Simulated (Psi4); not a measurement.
The Psi4 input:
```
memory 2 GB

molecule mol {
0 2
C     1.268255   -0.686968    0.054276
C     0.070854    0.067688   -0.355768
C    -1.220381   -0.705141    0.015714
O     0.035776    1.377536    0.162533
H     1.923796   -0.307139    0.812966
H     1.476189   -1.640382   -0.387285
H     0.061400    0.203094   -1.449141
H    -2.088076   -0.127157   -0.291308
H    -1.262361   -0.863778    1.091595
H    -1.234941   -1.668954   -0.483606
H     0.125418    1.330557    1.121190
}

set {
  basis sto-3g
  reference uhf
  freeze_core true
  mp2_type conv
  scf_type pk
  puream true
  d_convergence 1e-8
}

energy('mp2')
print_variables()
```

### Question
Predict the SCF-reference <S^2> from MP2/STO-3G in Psi4.

### Answer
0.765

### Question
What MP2 correlation energy does MP2/STO-3G give?

### Answer
-0.1691 Eh

### Question
What is the computed number of basis functions (MP2/STO-3G)?

### Answer
27

These values belong to the state on which the SCF converged, which isn't shown to be the lowest.
